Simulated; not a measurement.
Family: H-ended Ge [110] rods of face-fused adamantane cages. Gas-phase values, no solvent. Each species was relaxed from one start; no search for lower structures was made at this level.

The HOMO–LUMO gap from two functionals at the same geometries (PBE-D3(BJ)/def2-SVP), both: PBE-D3(BJ)/def2-SVP and PBE0-D3(BJ)/def2-SVP.

| species | PBE-D3(BJ)/def2-SVP (eV) | PBE0-D3(BJ)/def2-SVP (eV) |
|---|---|---|
| Ge10H16 rod of 1 cage | 5.12 | 6.85 |
| Ge14H20 rod of 2 cages | 4.59 | 6.22 |
| Ge18H24 rod of 3 cages | 4.11 | 5.69 |

Over these rows, drawn at random from the members with no instability flagged (it was tested for open shells, ions and some series alone), PBE minus PBE0-D3(BJ) is negative throughout: -1.72 eV for one cage, and smaller in size for the longer rods.
